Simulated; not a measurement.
Isomers of C3H8AlF, relaxed with PBE0-D4/def2-TZVP; electronic energies, one conformer each and not always the lowest. Functionals use def2-TZVPP; CBS adds triple-zeta CCSD(T) − MP2 to the MP2 limit of def2-TZVPP and def2-QZVPP.

Problem. Order them by energy at frozen-core CCSD(T)/CBS, lowest first. (Estimate.)
A. `C[CH2][Al]([CH3])[F]`
B. `[CH3][Al]([CH3])[CH2]F`
C. `CC[CH](F)[AlH2]`

Solution. A (0.0 kJ/mol), B (257.3 kJ/mol), C (340.7 kJ/mol).

Problem. How do r2SCAN-D4, B3LYP, PBE0-D4, B2PLYP place them (kJ/mol, against `C[CH2][Al]([CH3])[F]`)? (Best estimate.)

Solution. The program gave:
| isomer | r2SCAN-D4 | B3LYP | PBE0-D4 | B2PLYP |
| --- | --- | --- | --- | --- |
| `[CH3][Al]([CH3])[CH2]F` | 249.0 | 245.0 | 245.2 | 253.7 |
| `CC[CH](F)[AlH2]` | 339.0 | 333.1 | 329.3 | 339.7 |

B3LYP here is the variant with VWN-RPA as its local correlation; programs differ in this.

Wall-clock times of runs on species here: CCSD(T)/def2-TZVPP single point (3 runs), 3 to 4.1 min each. They ran on 4 threads of Arm Neoverse V1 or Arm Neoverse V2 (where recorded). Some shared hosts; development build.
